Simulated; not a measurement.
`O/C=N/[SiH2]Cl` + `BN[SiH2][SiH3]` → `[SiH3][SiH2]N[SiH2]Cl` + `BN=CO`  (redistribution)

Gas-phase electronic energies from the program, PBE0-D4/def2-TZVP geometries. CCSD(T)/CBS adds triple-zeta CCSD(T) − MP2 to the extrapolated MP2 energy (def2 sets, frozen cores). DFT in def2-TZVPP. B3LYP here is the variant with VWN-RPA as its local correlation; programs differ in this. Each species was taken in one conformer, which may not be the lowest.

```json
{"level": "PBE-D4", "ΔE (kJ/mol)": "15.2", "difference from CCSD(T)/CBS": "-10.9"}
{"level": "r2SCAN-D4", "ΔE (kJ/mol)": "19.8", "difference from CCSD(T)/CBS": "-6.3"}
{"level": "PBE0-D4", "ΔE (kJ/mol)": "19.2", "difference from CCSD(T)/CBS": "-6.9"}
{"level": "B3LYP-D4", "ΔE (kJ/mol)": "18.9", "difference from CCSD(T)/CBS": "-7.2"}
{"level": "ωB97X-V", "ΔE (kJ/mol)": "26.0", "difference from CCSD(T)/CBS": "-0.1"}
{"level": "ωB97M-V", "ΔE (kJ/mol)": "24.5", "difference from CCSD(T)/CBS": "-1.6"}
{"level": "B2PLYP", "ΔE (kJ/mol)": "27.3", "difference from CCSD(T)/CBS": "1.2"}
{"level": "PBE", "ΔE (kJ/mol)": "19.0", "difference from CCSD(T)/CBS": "-7.1"}
{"level": "r2SCAN", "ΔE (kJ/mol)": "20.9", "difference from CCSD(T)/CBS": "-5.2"}
{"level": "PBE0", "ΔE (kJ/mol)": "22.8", "difference from CCSD(T)/CBS": "-3.3"}
{"level": "B3LYP", "ΔE (kJ/mol)": "25.0", "difference from CCSD(T)/CBS": "-1.1"}
{"level": "HF/def2-TZVPP", "ΔE (kJ/mol)": "40.6", "difference from CCSD(T)/CBS": "14.5"}
{"level": "MP2/def2-TZVPP", "ΔE (kJ/mol)": "27.8", "difference from CCSD(T)/CBS": "1.7"}
{"level": "SCS-MP2/def2-TZVPP", "ΔE (kJ/mol)": "29.7", "difference from CCSD(T)/CBS": "3.6"}
{"level": "CCSD/def2-TZVPP", "ΔE (kJ/mol)": "28.7", "difference from CCSD(T)/CBS": "2.6"}
{"level": "CCSD(T)/def2-TZVPP", "ΔE (kJ/mol)": "27.5", "difference from CCSD(T)/CBS": "1.4"}
{"level": "HF/def2-QZVPP", "ΔE (kJ/mol)": "40.4", "difference from CCSD(T)/CBS": "14.3"}
{"level": "MP2/def2-QZVPP", "ΔE (kJ/mol)": "26.9", "difference from CCSD(T)/CBS": "0.8"}
{"level": "SCS-MP2/def2-QZVPP", "ΔE (kJ/mol)": "28.9", "difference from CCSD(T)/CBS": "2.8"}
{"level": "HF/CBS(def2)", "ΔE (kJ/mol)": "40.4", "difference from CCSD(T)/CBS": "14.3"}
{"level": "MP2/CBS(def2)", "ΔE (kJ/mol)": "26.4", "difference from CCSD(T)/CBS": "0.3"}
{"level": "CCSD/CBS(def2)", "ΔE (kJ/mol)": "27.3", "difference from CCSD(T)/CBS": "1.2"}
{"level": "CCSD(T)/CBS", "ΔE (kJ/mol)": "26.1", "difference from CCSD(T)/CBS": "0"}
```

Largest T1 diagnostic among the species: 0.015.

The D4 term adds −6.1 kJ/mol with B3LYP and −3.6 kJ/mol with PBE0; it sums over pairs of atoms, weighted by their polarisabilities, and B3LYP, whose exchange is more repulsive, gets the larger term. From PBE to PBE0 (25 % exact exchange), in def2-TZVPP and without D4, ΔE moves by +3.8 kJ/mol.

CCSD(T)/CBS has its own doubt, a few kJ/mol and more with outer-core shells, so smaller differences from it don't rank the levels.

Wall times of runs on species here (8 to 13 atoms): PBE-D4/def2-TZVPP single point (4 runs), 1.7 to 5.5 s each; B3LYP-D4/def2-TZVPP single point (4 runs), 3.4 to 12 s each; wB97X-V/def2-TZVPP single point (4 runs), 4.9 to 13 s each; wB97M-V/def2-TZVPP single point (4 runs), 7.5 to 21 s each; PBE0-D4/def2-TZVP relaxation (4 runs), 24 to 84 s each; PBE0-D4/def2-TZVP vibrational analysis (3 runs), 2 to 6.3 min each. They ran on 2 to 4 threads of various Arm Neoverse and Intel Xeon processors (where recorded). Some hosts were shared, and the program was a development build.
